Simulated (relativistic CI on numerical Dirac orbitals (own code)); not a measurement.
**Sensitivity of the levels of Po7+ to α**

Computed by Dirac-Coulomb-Breit CI, orbitals from a KLI potential per configuration, derivatives by finite differences, unscaled Slater integrals, QED left out (own radial code, finite nucleus).

Configuration list (outside the closed core [Kr] 4d10 4f14 5s2): 5p6 5d9, 5p6 5d8 6s, 5p6 5d8 5f, 5p6 5d7 6s2, 5p6 5d8 6p, 5p5 5d10, 5p6 5d7 6s 6p, 5p6 5d8 6d. Levels of other configurations are missing.

With x = (α/α₀)² − 1 an excitation energy changes as ω = ω₀ + qx; K = 2q/ω₀ is the relative enhancement. Terms are leading LS components, so labels can repeat.

Lowest level 5p6 5d9 2D_5/2.

```tsv
Level	ω₀ (cm⁻¹)	q (cm⁻¹)
5p6 5d9 2D_3/2	28776	27500
5p6 5d8 6s 4F_9/2	215824	-126200
5p6 5d8 6s 4F_7/2	225136	-120700
5p6 5d8 6s 2D_5/2	231131	-125400
5p6 5d8 6s 2D_3/2	234035	-122000
5p6 5d8 6s 4F_5/2	246990	-97910
5p6 5d8 6s 2F_7/2	248043	-98450
5p6 5d8 6s 4P_1/2	252195	-117400
5p6 5d8 6s 4P_3/2	257662	-97540
5p6 5d8 6s 2F_5/2	260064	-95700
5p6 5d8 6s 2P_3/2	265945	-94870
5p6 5d8 6s 2G_9/2	268973	-99160
5p6 5d8 6s 2G_7/2	270260	-97290
```

At this charge configurations can still be misplaced by up to about 7 % of their energy. Levels and lines within the n = 5 or 6 shells can be off by up to 10 % or somewhat more, and those that change n by about 2 %, since core polarisation is missing.

Task: Which transition from the lowest level has the largest |K|?

Result: 5p6 5d9 2D_3/2 at 28776 cm⁻¹, K = 1.91.
